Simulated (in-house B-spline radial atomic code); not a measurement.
Lv⁵⁺. Computed with a B-spline radial atomic code. Model: all-electron spherical atom, spin shells full or empty, radial basis limit, no spin-orbit coupling, Breit or QED, empty-state partial waves extrapolated as (l+1/2)^-4, RPA, G0W0 and static COHSEX of the highest shell as one setting changes (uncorrelated shells keep exact exchange).

Configuration taken from the isoelectronic series.

In a row where one electron alone is correlated, RPA and GW hold only self-correlation.

Without the two-electron picture change, core correlation of heavy ions comes too large.

Given: element Lv; charge 5; filled core Rn; hamiltonian one-electron scalar X2C; mean-field start PBE; highest l of empty states 9; nuclear rms radius 6.1226 fm; highest mean-field shell 7s up.

Shell: 5f 7 7, 6d 5 5, 7s 1 0 (electrons up and down).

```json
{"lowest nl shells left uncorrelated": "0", "RPA correlation energy (hartree)": "-11.147", "G0W0 level (eV)": "-75.224", "G0W0 minus most complete (meV)": "0", "COHSEX level (eV)": "-77.589", "linearised minus solved G0W0 (meV)": "-37.4"}
{"lowest nl shells left uncorrelated": "1", "RPA correlation energy (hartree)": "-10.635", "G0W0 level (eV)": "-75.224", "G0W0 minus most complete (meV)": "0.3", "COHSEX level (eV)": "-77.588", "linearised minus solved G0W0 (meV)": "-37.4"}
{"lowest nl shells left uncorrelated": "2", "RPA correlation energy (hartree)": "-10.363", "G0W0 level (eV)": "-75.224", "G0W0 minus most complete (meV)": "-0.5", "COHSEX level (eV)": "-77.59", "linearised minus solved G0W0 (meV)": "-37.4"}
{"lowest nl shells left uncorrelated": "3", "RPA correlation energy (hartree)": "-9.6347", "G0W0 level (eV)": "-75.223", "G0W0 minus most complete (meV)": "0.9", "COHSEX level (eV)": "-77.588", "linearised minus solved G0W0 (meV)": "-37.4"}
{"lowest nl shells left uncorrelated": "4", "RPA correlation energy (hartree)": "-9.4188", "G0W0 level (eV)": "-75.226", "G0W0 minus most complete (meV)": "-2", "COHSEX level (eV)": "-77.595", "linearised minus solved G0W0 (meV)": "-37.4"}
{"lowest nl shells left uncorrelated": "5", "RPA correlation energy (hartree)": "-8.7414", "G0W0 level (eV)": "-75.225", "G0W0 minus most complete (meV)": "-0.7", "COHSEX level (eV)": "-77.594", "linearised minus solved G0W0 (meV)": "-37.4"}
{"lowest nl shells left uncorrelated": "6", "RPA correlation energy (hartree)": "?", "G0W0 level (eV)": "?", "G0W0 minus most complete (meV)": "?", "COHSEX level (eV)": "?", "linearised minus solved G0W0 (meV)": "?"}
{"lowest nl shells left uncorrelated": "7", "RPA correlation energy (hartree)": "-7.3897", "G0W0 level (eV)": "-75.226", "G0W0 minus most complete (meV)": "-2.6", "COHSEX level (eV)": "-77.604", "linearised minus solved G0W0 (meV)": "-37.4"}
{"lowest nl shells left uncorrelated": "8", "RPA correlation energy (hartree)": "-6.79", "G0W0 level (eV)": "-75.225", "G0W0 minus most complete (meV)": "-1.5", "COHSEX level (eV)": "-77.61", "linearised minus solved G0W0 (meV)": "-37.4"}
{"lowest nl shells left uncorrelated": "9", "RPA correlation energy (hartree)": "-5.7124", "G0W0 level (eV)": "-75.208", "G0W0 minus most complete (meV)": "15.4", "COHSEX level (eV)": "-77.584", "linearised minus solved G0W0 (meV)": "-37.2"}
{"lowest nl shells left uncorrelated": "10", "RPA correlation energy (hartree)": "-4.1172", "G0W0 level (eV)": "-75.15", "G0W0 minus most complete (meV)": "73.8", "COHSEX level (eV)": "-77.499", "linearised minus solved G0W0 (meV)": "-36.2"}
{"lowest nl shells left uncorrelated": "11", "RPA correlation energy (hartree)": "?", "G0W0 level (eV)": "?", "G0W0 minus most complete (meV)": "?", "COHSEX level (eV)": "?", "linearised minus solved G0W0 (meV)": "?"}
{"lowest nl shells left uncorrelated": "12", "RPA correlation energy (hartree)": "-3.4578", "G0W0 level (eV)": "-75.176", "G0W0 minus most complete (meV)": "48.1", "COHSEX level (eV)": "-77.576", "linearised minus solved G0W0 (meV)": "-36.6"}
{"lowest nl shells left uncorrelated": "13", "RPA correlation energy (hartree)": "-2.5478", "G0W0 level (eV)": "-75.146", "G0W0 minus most complete (meV)": "77.7", "COHSEX level (eV)": "-77.505", "linearised minus solved G0W0 (meV)": "-36.3"}
{"lowest nl shells left uncorrelated": "14", "RPA correlation energy (hartree)": "-2.354", "G0W0 level (eV)": "-75.209", "G0W0 minus most complete (meV)": "15.1", "COHSEX level (eV)": "-77.624", "linearised minus solved G0W0 (meV)": "-37.3"}
{"lowest nl shells left uncorrelated": "15", "RPA correlation energy (hartree)": "-0.92629", "G0W0 level (eV)": "-74.864", "G0W0 minus most complete (meV)": "360", "COHSEX level (eV)": "-77.049", "linearised minus solved G0W0 (meV)": "-32.3"}
{"lowest nl shells left uncorrelated": "16", "RPA correlation energy (hartree)": "-0.57717", "G0W0 level (eV)": "-74.889", "G0W0 minus most complete (meV)": "335", "COHSEX level (eV)": "-77.129", "linearised minus solved G0W0 (meV)": "-35"}
{"lowest nl shells left uncorrelated": "17", "RPA correlation energy (hartree)": "-0.010268", "G0W0 level (eV)": "-73.934", "G0W0 minus most complete (meV)": "1290.3", "COHSEX level (eV)": "-74.554", "linearised minus solved G0W0 (meV)": "2.3"}
```

(1) What follows for lowest nl shells left uncorrelated = 11?

(2) What follows for lowest nl shells left uncorrelated = 6?

Results:

(1) RPA correlation energy -3.9642 hartree; G0W0 level -75.168 eV; G0W0 minus most complete 55.7 meV; COHSEX level -77.543 eV; linearised minus solved G0W0 -36.5 meV.

(2) RPA correlation energy -7.5844 hartree; G0W0 level -75.217 eV; G0W0 minus most complete 6.7 meV; COHSEX level -77.582 eV; linearised minus solved G0W0 -37.3 meV.

Cost: 18 timed runs behind this took 1.2 to 16 s of wall time each (median 7.7 s), on one thread of Intel Xeon Platinum 8375C (Ice Lake). The hosts were shared with other jobs.
